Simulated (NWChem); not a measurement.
|  | SMILES | formula | geometry optimised at |
|---|---|---|---|
| A | C=[CH][GaH][OH] | C2H5GaO | PBE0/def2-SVP |
| B | C=CBO | C2H5BO | PBE0/def2-SVP |
| C | [GeH3][AsH2] | GeAsH5 | PBE0/def2-SVP |
| D | [GeH3][BH2] | BGeH5 | PBE0/def2-SVP |

Question: Rank by vertical ionisation energy (ΔSCF), lowest first, as NWChem gives it at B3LYP/def2-SVP. Flexible species stand in one conformer each, which need not be the lowest.

Answer: C (9.64 eV), A (10.15 eV), B (10.44 eV), D (11.41 eV)
